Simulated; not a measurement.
`CC(=N)BO` + CH₄ → `CC(C)=N` + `BO`  (formal exchange of groups at a C–B bond)

Program: an electronic-structure code. Geometries: PBE0-D4/def2-TZVP. ΔE: electronic, gas phase. CCSD(T)/CBS adds triple-zeta CCSD(T) − MP2 to the extrapolated MP2 energy (def2 sets, frozen cores). This one scheme is used for every species. Each species was taken in one conformer, which may not be the lowest.

`CC(=N)BO`:

Cartesian coordinates in Å:
```
C -0.202 -0.286 1.295
C 0.010 0.574 0.083
N 0.059 1.850 0.099
B 0.191 -0.098 -1.333
O 0.152 -1.450 -1.393
H -1.093 -0.908 1.170
H 0.635 -0.977 1.424
H -0.311 0.316 2.201
H -0.066 2.208 1.051
H 0.357 0.565 -2.316
H 0.269 -1.794 -2.282
```

CH₄:

Z-matrix (Å, degrees):
```
C
H 1 1.090
H 1 1.090 2 109.5
H 1 1.090 2 109.5 3 -120.0
H 1 1.090 2 109.5 3 120.0
```

`CC(C)=N`:

Z-matrix (Å, degrees):
```
C
C 1 1.502
H 1 1.091 2 111.6
H 1 1.094 2 110.5 3 121.2
H 1 1.094 2 110.4 3 -121.1
C 2 1.497 1 115.9 3 -179.5
N 2 1.268 1 125.1 3 0.5
H 6 1.094 2 110.6 1 -58.5
H 6 1.088 2 110.2 1 -179.6
H 6 1.094 2 110.5 1 59.5
H 7 1.021 2 110.6 1 -0.0
```

`BO`:

Z-matrix (Å, degrees):
```
B
O 1 1.348
H 1 1.196 2 116.8
H 1 1.202 2 120.7 3 -180.0
H 2 0.961 1 113.5 3 180.0
```

```csv
species,CCSD/CBS(def2) energy (Eh)
`CC(=N)BO`,-234.37972
CH₄,-40.45584
`CC(C)=N`,-173.03126
`BO`,-101.79228
```

(1) Work out ΔE.

Largest T1 diagnostic among the species: 0.014.

Results:

(1) ΔE = (-173.03126) + (-101.79228) − (-234.37972) − (-40.45584) = 0.01202 Eh = +31.6 kJ/mol. CCSD(T)/CBS gives +32.8 kJ/mol.

In def2-TZVPP, CCSD(T) changes the Hartree–Fock value by +6.7 kJ/mol (the triples alone add +1.3 kJ/mol) and MP2 changes it by +5.2 kJ/mol.

Wall-clock times of runs on species here (5 to 11 atoms): PBE0-D4/def2-TZVPP single point (4 runs), 0.25 to 7 s each on 2 to 4 threads; PBE0-D4/def2-TZVP vibrational analysis (3 runs), 1.7 s to 4.8 min each on 2 threads; PBE0-D4/def2-TZVP relaxation (4 runs), 0.85 to 42 s each on 2 to 4 threads; CCSD(T)/def2-TZVPP single point (4 runs), 0.55 s to 2.8 min each on 2 to 4 threads. They ran on Arm Neoverse V1 or Intel Xeon at 2.5 GHz (where recorded). Some hosts were shared, and the program was a development build.
